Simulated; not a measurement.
Te II, 51 electrons, occupied as [Kr] 4d10 5s2 5p3. Method: scalar-relativistic Kohn-Sham, PBE, spin-polarised, spherical densities, point nucleus; open shells are filled with parallel spins first (spin-orbit coupling, left out, can overturn this in heavy ions); computed with a radial shooting solver on a logarithmic mesh with Libxc functionals.

Local quantities along the radius. ELF = 1/(1 + alpha^2) is the electron localisation function; alpha = (tau - tau_W)/tau_unif compares the Pauli kinetic energy density with that of the uniform gas (summed over spins). tau is taken from the large components.

```
   r/bohr * ELF (the largest magnitude, 0.999, reaches the edge; | marks zero)
 0.001484 |                                                      *
 0.001979 |                                                      *
 0.002639 |                                                      *
  0.00352 |                                                      *
 0.004695 |                                                      *
 0.006262 |                                                      *
 0.008352 |                                                      *
  0.01105 |                                                      *
  0.01474 |                                                     *
  0.01966 |                                                 *
  0.02622 |                                     *
  0.03497 |                    *
  0.04664 |                  *
  0.06221 |                               *
  0.08297 |                                        *
   0.1107 |                                  *
   0.1476 |                  *
   0.1969 |                        *
   0.2626 |                                        *
   0.3502 |                                    *
   0.4671 |          *
    0.623 |                            *
   0.8309 |                                         *
    1.099 |                              *
    1.466 |               *
    1.956 |                             *
    2.609 |                                           *
    3.479 |                                    *
     4.64 |           *
    6.189 |*
    8.255 *
```

On this mesh the ELF has minima near r = 0.040, 0.17, 0.47, 1.5 bohr, which separate the shells, and maxima near 0.083 (0.75), 0.30 (0.76), 0.83 (0.77), 2.6 (0.80).

Self-consistent cycle (total energy in hartree, residual of the potential): 1: -6792.957608, 4e+00; 2: -6793.886364, 2e+00; 3: -6794.169794, 5e-01; 4: -6794.186843, 5e-02; 5: -6794.186991, 1e-02; 6: -6794.187125, 2e-03; 7: -6794.187090, 6e-04; 8: -6794.187090, 2e-04; 9: -6794.187090, 3e-05; 10: -6794.187090, 2e-05; 11: -6794.187090, 4e-07; 12: -6794.187090, 5e-08; 13: -6794.187090, 1e-09.

Time and hardware: the run behind this took 0.29 s of wall time on one thread (processor not recorded).
